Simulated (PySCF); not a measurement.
C4H5ClSi, SMILES C#C[SiH2]C(=C)Cl. Atoms are numbered in the order given.

```xyz
11

C      0.3959    -3.3788     0.0000
C     -0.1449    -2.2753     0.0000
Si    -0.9225    -0.6095     0.0000
C      0.4343     0.7049     0.0000
C      1.7611     0.4850     0.0000
Cl    -0.2178     2.3412     0.0000
H      0.8657    -4.3542     0.0000
H     -1.7766    -0.4418     1.2229
H     -1.7766    -0.4418    -1.2229
H      2.4935     1.3079     0.0000
H      2.1332    -0.5519     0.0000
```
Charge 0, spin multiplicity 1.

Coordinates come from a PBE-D3(BJ)/def2-SVP optimisation. This is a generated structure with no PubChem entry under its InChIKey; it may be hypothetical. Other conformers were not sampled.

These are PBE/def2-TZVP (PySCF) values and carry that method's errors.

ESP charges are fitted to the potential on shells at 1.4 to 2.0 van der Waals radii. Atomic charges (e):

```json
[
 {"atom": "C1", "Mulliken": "-0.17", "ESP fit": "-0.44", "IAO": "-0.18", "Löwdin": "-0.09", "meta-Löwdin": "-0.15"},
 {"atom": "C2", "Mulliken": "-0.14", "ESP fit": "0.07", "IAO": "-0.33", "Löwdin": "-0.20", "meta-Löwdin": "-0.28"},
 {"atom": "Si3", "Mulliken": "0.23", "ESP fit": "0.09", "IAO": "0.75", "Löwdin": "0.29", "meta-Löwdin": "(withheld)"},
 {"atom": "C4", "Mulliken": "0.02", "ESP fit": "0.04", "IAO": "-0.27", "Löwdin": "-0.56", "meta-Löwdin": "(withheld)"},
 {"atom": "C5", "Mulliken": "-0.28", "ESP fit": "-0.37", "IAO": "-0.30", "Löwdin": "-0.21", "meta-Löwdin": "-0.25"},
 {"atom": "Cl6", "Mulliken": "-0.10", "ESP fit": "-0.07", "IAO": "-0.03", "Löwdin": "0.37", "meta-Löwdin": "-0.05"},
 {"atom": "H7", "Mulliken": "0.17", "ESP fit": "0.32", "IAO": "0.21", "Löwdin": "0.13", "meta-Löwdin": "(withheld)"},
 {"atom": "H8", "Mulliken": "-0.01", "ESP fit": "0.00", "IAO": "-0.10", "Löwdin": "-0.01", "meta-Löwdin": "-0.07"},
 {"atom": "H9", "Mulliken": "-0.01", "ESP fit": "0.00", "IAO": "-0.10", "Löwdin": "-0.01", "meta-Löwdin": "-0.07"},
 {"atom": "H10", "Mulliken": "0.13", "ESP fit": "0.18", "IAO": "0.17", "Löwdin": "0.13", "meta-Löwdin": "(withheld)"},
 {"atom": "H11", "Mulliken": "0.15", "ESP fit": "0.18", "IAO": "0.17", "Löwdin": "0.14", "meta-Löwdin": "(withheld)"}
]
```

Problem. Some entries are withheld; supply them. (Estimate from the structure and the level; the computed values follow.)

Solution. 
- Si3, meta-Löwdin: 0.59
- C4, meta-Löwdin: -0.20
- H7, meta-Löwdin: 0.18
- H10, meta-Löwdin: 0.14
- H11, meta-Löwdin: 0.14

Computed Mayer and Wiberg (Löwdin basis) orders of the bonds:
```tsv
bond	Mayer	Wiberg
C1–C2	2.64	2.98
C2–Si3	1.04	1.18
Si3–C4	0.97	1.07
C4–C5	1.85	2.15
C4–Cl6	1.01	1.64
C1–H7	0.98	0.92
Si3–H8	0.91	0.89
Si3–H9	0.91	0.89
C5–H10	0.93	0.88
C5–H11	0.93	0.87
```
